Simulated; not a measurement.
Values are calculated unless marked as measured or tabulated.
Zr4+, 36 electrons, occupied as [Kr]. Level of theory: scalar-relativistic Kohn-Sham, r2SCAN, spin-polarised, spherical densities, finite nucleus; meta-GGA in the generalised Kohn-Sham scheme; Fermi nuclear charge, rms radius 4.2694 fm (a radial shooting solver on a logarithmic mesh with Libxc functionals).

Unscreened Slater integrals over Kohn-Sham orbitals (hartree). They are taken over the spin-up orbitals. Empty in this configuration: 4d.

F0(4p,4p): 0.68444
F2(4p,4p): 0.36344
F0(4p,4s): 0.71610
G1(4p,4s): 0.48811
F0(4p,3d): 0.88255
F2(4p,3d): 0.20292
G1(4p,3d): 0.065820
G3(4p,3d): 0.063067
F0(4p,4d): 0.59790
F2(4p,4d): 0.30017
G1(4p,4d): 0.37427
G3(4p,4d): 0.23047
F0(4s,4s): 0.75357
F0(4s,3d): 0.95734
G2(4s,3d): 0.079427
F0(4s,4d): 0.61766
G2(4s,4d): 0.27034
F0(3d,3d): 2.0179
F2(3d,3d): 0.98856
F4(3d,3d): 0.62689
F0(3d,4d): 0.71954
F2(3d,4d): 0.13311
F4(3d,4d): 0.057735
G0(3d,4d): 0.044905
G2(3d,4d): 0.049625
G4(3d,4d): 0.037100
F0(4d,4d): 0.53918
F2(4d,4d): 0.27835
F4(4d,4d): 0.18453

The calculation behind this needed 0.19 s (wall time) on one thread (processor not recorded).
